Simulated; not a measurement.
HFSeZn (SMILES [F][Zn][SeH]), singlet, at a GFN2-xTB geometry (such geometries of metal compounds can be far from the true shape).

The input:
Input:
```yaml
crystal:
  periodic: [false, false, false]
  atoms:
    - {symbol: Zn, position_ang: [0.87618509, -0.21829903, 0.36829765]}
    - {symbol: F, position_ang: [1.30075578, -1.87069444, 0.21639013]}
    - {symbol: Se, position_ang: [-1.08820505, 0.62834102, -0.38111328]}
    - {symbol: H, position_ang: [-0.99338304, 2.02162599, -0.03858938]}
basis:
  gaussian:
    orbitals: 6-31G
magnetization: {spin_polarized: false}
correlation: {method: sc_nevpt2, electrons: all, active_space: {window: {electrons: 4, orbitals: 3}}}
```

Q: Predict the number of basis functions from SC-NEVPT2/6-31G, CASSCF(4,3).

A: 69

Q: Predict the total energy from SC-NEVPT2/6-31G, CASSCF(4,3).

A: -4277.664987 Ha
